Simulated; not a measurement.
Reactions of C₂H₅BO (`BCC=O`).

Program: an electronic-structure code. Geometries: PBE0-D4/def2-TZVP. ΔE: electronic, gas phase. CBS: MP2 limit from def2 TZ/QZ plus the TZ coupled-cluster correction, frozen cores. This one scheme is used for every species. For Br, Ge, Se outer-core shells are correlated without core-valence functions, which leaves a few kJ/mol of doubt a bond. Scalar relativity is left out up to krypton. One conformer a species, not always the lowest.

Q: Order these by ΔE at CCSD(T)/CBS, lowest first. (An estimate is asked.)
A. `BCC=O` + HBr → `O=CCBr` + BH₃
B. `BCC=O` + `O[SiH]([SiH3])Cl` → `BO[SiH]([SiH3])Cl` + `CC=O`
C. `BCC=O` + `FCCCl` → `BC(F)CCl` + `CC=O`
D. `BCC=O` + `BNC` → `BN(B)C` + `CC=O`
E. `BCC=O` + `C[Se][GeH3]` → `B[Se]C` + `O=C[CH2][GeH3]`
F. `BCC=O` + CH₃OH → `COCC=O` + BH₃
G. `BCC=O` + `CC(O)[SiH3]` → `BOC(C)[SiH3]` + `CC=O`
H. `BCC=O` → `BC1CO1`

A: G (-144.7 kJ/mol), B (-126.6 kJ/mol), D (-91.4 kJ/mol), E (-30.2 kJ/mol), C (+16.7 kJ/mol), A (+75.1 kJ/mol), F (+94.7 kJ/mol), H (+103.0 kJ/mol).

Largest T1 diagnostic: 0.014, for `BCC=O`.

Wall times of runs on species here: PBE0-D4/def2-TZVP vibrational analysis (15 runs), 3.5 s to 3.3 min each. They ran on 2 to 4 threads of various AMD EPYC, Arm Neoverse and Intel Xeon processors (where recorded). Some shared hosts; development build.
